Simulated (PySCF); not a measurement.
SMILES CS[Si](O)(O)SC (C2H8O2S2Si) (GFN2-xTB optimised geometry):

```
15

C     -1.903     0.369    -2.990
S     -2.394    -0.847    -1.730
Si    -1.506     0.050     0.000
O     -1.938    -0.813     1.302
O     -2.017     1.587     0.000
S      0.635     0.050     0.000
C      0.941    -1.736     0.160
H     -2.336     1.332    -2.739
H     -2.292     0.014    -3.939
H     -0.821     0.435    -3.028
H     -2.821    -1.160     1.397
H     -1.582     2.256     0.523
H      2.017    -1.872     0.161
H      0.496    -2.256    -0.682
H      0.514    -2.085     1.094
```

Level of theory: B3LYP/def2-TZVP run with PySCF.

Q: What are the frontier orbital energies and the dipole moment?

A: HOMO-2 -7.93 eV, HOMO-1 -6.84 eV, HOMO -6.46 eV, LUMO 0.01 eV, LUMO+1 0.22 eV; dipole moment 0.29 D.

On the same geometry PBE/def2-TZVP run with PySCF gives HOMO-2 -6.91 eV, HOMO-1 -5.84 eV, HOMO -5.50 eV, LUMO -0.64 eV, LUMO+1 -0.37 eV; dipole moment 0.31 D.

Meta-Löwdin charges at B3LYP/def2-TZVP: C1 -0.38, S2 -0.21, Si3 1.20, O4 -0.76, O5 -0.76, S6 -0.21, C7 -0.38, H8 0.13, H9 0.13, H10 0.13, H11 0.36, H12 0.36, H13 0.13, H14 0.13, H15 0.13.
